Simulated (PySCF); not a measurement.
# How the electrostatic solvation energy scales with the dielectric constant

System: F2Sb, charge +1, singlet, geometry from GFN2-xTB (core potentials on Sb). Level: B3LYP/def2-SVPD run with PySCF. Sums are taken with unrounded values, so a last digit can differ.

IEF-PCM at a fixed geometry gives E(solvent) - E(gas) = -75.90 kcal/mol in acetonitrile (ε = 35.688). Other solvents: tetrahydrofuran (ε = 7.4257), n-hexane (ε = 1.8819).

**Question.** Estimate the other solvents by scaling with f(ε) = 1 - 1/ε (Born, for a charge).

**Answer.** f = 0.9720 for acetonitrile; each estimate is -75.90 × f(ε)/0.9720.
| solvent | f(ε) | estimate (kcal/mol) | IEF-PCM run (kcal/mol) |
|---|---|---|---|
| tetrahydrofuran | 0.8653 | -67.57 | -66.73 |
| n-hexane | 0.4686 | -36.59 | -34.85 |
A sphere with this energy has the Born radius q²f/(2|ΔE|) = 2.13 Å. Cavity and dispersion terms are in neither column.
